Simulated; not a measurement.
Effect of the nuclear size on the francium ion Fr2+, [Hg] 6p5. Method: Dirac Kohn-Sham, BLYP, spin-unpolarised, spherical densities, finite nucleus; open shells fill j = l - 1/2 first; Fermi nuclear charge, rms radius 5.6951 fm; computed with a radial shooting solver on a logarithmic mesh with Libxc functionals. The rms radius is varied about that value; shifts are against it.

| rms radius (fm) | total energy shift (eV) | density at nucleus (e/bohr^3) | 1s1/2 shift (meV) | 2s1/2 shift (meV) | 5p1/2 shift (meV) | 6s1/2 shift (meV) | 6p1/2 shift (meV) | 6p3/2 shift (meV) | 7s1/2 (empty) shift (meV) |
|---|---|---|---|---|---|---|---|---|---|
| 5.0117 | -50.1 | 4.357e+06 | -19700 | -3150 | -0.191 | -7.30 | 0.301 | 0.751 | -1.30 |
| 5.4673 | -17.1 | 4.172e+06 | -6700 | -1070 | -0.066 | -2.49 | 0.102 | 0.256 | -0.443 |
| 5.6951 | 0 | 4.088e+06 | 0.000 | 0.000 | 0.000 | 0.000 | 0.000 | 0.000 | 0.000 |
| 5.9001 | 15.7 | 4.017e+06 | 6150 | 983 | 0.062 | 2.28 | -0.094 | -0.235 | 0.406 |
| 6.8854 | 94.7 | 3.719e+06 | 37200 | 5940 | 0.395 | 13.8 | -0.565 | -1.42 | 2.46 |

Slopes of the eigenvalues against <r^2> in GHz/fm^2, as finite differences over the two radii next to the reference (eigenvalue slopes, not the field-shift constants of lines): 1s1/2 632000, 2s1/2 101000, 5p1/2 6.33, 6s1/2 234, 6p1/2 -9.64, 6p3/2 -24.1, 7s1/2 (empty) 41.7.

Run times: 5 timed runs behind this needed 0.14 to 0.15 s of wall time each (median 0.14 s), on one thread (processor not recorded).
